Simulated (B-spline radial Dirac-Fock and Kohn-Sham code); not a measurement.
# Kohn-Sham estimates against Dirac-Fock for the levels of Fr⁶¹⁺

System: Fr⁶¹⁺, configuration 1s2 2s2 2p6 3s2 3p6 3d8.

The density-functional columns are spherical, spin-unpolarised Dirac-Kohn-Sham results without Breit or QED terms: −ε is minus the orbital energy of the initial state and ΔSCF the difference of two total energies. The reference in the last column comes from Dirac-Fock (average of configuration) total-energy differences with a finite nucleus, the Breit interaction including its frequency dependence, and self-energy and vacuum-polarisation corrections. All numbers are from a B-spline atomic structure program, in eV; a selection of levels is shown. For the 1s level of heavy atoms much of the gap between ΔSCF and the reference is the Breit and QED part, -604.5 eV here; for other levels the error of the functional can be larger.

| level | LDA −ε | LDA ΔSCF | Dirac-Fock |
| --- | --- | --- | --- |
| K | 105050.2 | 105801.3 | 105201.3 |
| L1 | 22391.4 | 22568.5 | 22600.9 |
| L2 | 21743.2 | 21962.4 | 21888.2 |
| L3 | 18814.7 | 18998.3 | 18988.8 |
| M1 | 8184.8 | 8258.9 | 8300.0 |
| M2 | 7904.9 | 7983.8 | 7993.0 |
| M3 | 7191.7 | 7263.4 | 7281.6 |
| M4,5 | 6669.2 | 6750.7 | 6745.6 |

Values without a named source are computed, but for edge energies of neutral atoms, which are taken from tables.
